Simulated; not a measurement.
Ionisation ladder of strontium, from Sr22+ to Sr37+. Each ion is in the ground configuration listed by NIST, and IE = E(next ion) - E(this ion), with E = 0 for the bare nucleus. Calculated with a radial shooting solver on a logarithmic mesh with Libxc functionals: scalar-relativistic Kohn-Sham, r2SCAN, spin-polarised, spherical densities, finite nucleus; open shells are filled with parallel spins first (spin-orbit coupling, left out, can overturn this in heavy ions); meta-GGA in the generalised Kohn-Sham scheme; Fermi nuclear charge, rms radius 4.224 fm.

species  configuration  E (hartree)  IE, Delta-SCF (eV)  -e(HOMO) (eV)     HOMO  <r> HOMO (bohr)  IE, NIST (eV)       kind  error (eV)
Sr22+     [Ne] 3s2 3p4  -2879.99319              1037.1         1013.4  3p down            0.423           1038  semi-emp.        -0.9
Sr23+     [Ne] 3s2 3p3  -2841.88146              1107.7         1082.0    3p up            0.417           1105  semi-emp.        +2.7
Sr24+     [Ne] 3s2 3p2  -2801.17495              1159.3         1133.7    3p up            0.413           1165  semi-emp.        -5.7
Sr25+     [Ne] 3s2 3p1  -2758.57235              1210.1         1185.1    3p up            0.409           1211  semi-emp.        -0.9
Sr26+         [Ne] 3s2  -2714.10266              1329.4         1309.9       3s            0.418           1333  semi-emp.        -4.0
Sr27+         [Ne] 3s1  -2665.24661              1387.3         1367.7    3s up            0.414         1387.2  semi-emp.        +0.1
Sr28+             [Ne]  -2614.26473              3374.0         3301.6       2p            0.147           3345  semi-emp.       +29.3
Sr29+     [He] 2s2 2p5  -2490.27395              3519.2         3447.5  2p down            0.145           3497  semi-emp.       +22.2
Sr30+     [He] 2s2 2p4  -2360.94393              3661.0         3591.7  2p down            0.144           3664  semi-emp.        -3.0
Sr31+     [He] 2s2 2p3  -2226.40538              3876.8         3800.0    2p up            0.141           3830  semi-emp.       +46.8
Sr32+     [He] 2s2 2p2  -2083.93455              4030.7         3954.6    2p up            0.140           4053  semi-emp.       -22.3
Sr33+     [He] 2s2 2p1  -1935.80792              4180.8         4107.3    2p up            0.138           4232  semi-emp.       -51.2
Sr34+         [He] 2s2  -1782.16550              4461.1         4410.9       2s            0.160           4465  semi-emp.        -3.9
Sr35+         [He] 2s1  -1618.22126              4614.2         4563.5    2s up            0.159         4612.4     theory        +1.8
Sr36+             [He]  -1448.65398             19379.5        19162.7       1s           0.0389        19345.6     theory       +33.9
Sr37+              1s1   -736.47170               20040        19820.4    1s up           0.0385        20025.3     theory       +15.1

Reference values: NIST Atomic Spectra Database (exp. = measured, semi-emp. = semi-empirical, theory = theoretical value adopted there). Errors are taken from the NIST values before rounding. The ionisation energy per charge of the ion left behind rises most, in proportion, at Sr36+ ([He]), from 128.17 to 523.77 eV. Against the entries that are not theoretical the mean signed error is 0.0 % and the largest +1.2 %. Open shells are spherical and high-spin; term and fine-structure splittings are not resolved.

Time and hardware: 16 timed runs behind this took 0.02 to 0.11 s of wall time each (median 0.07 s), on one thread (processor not recorded).
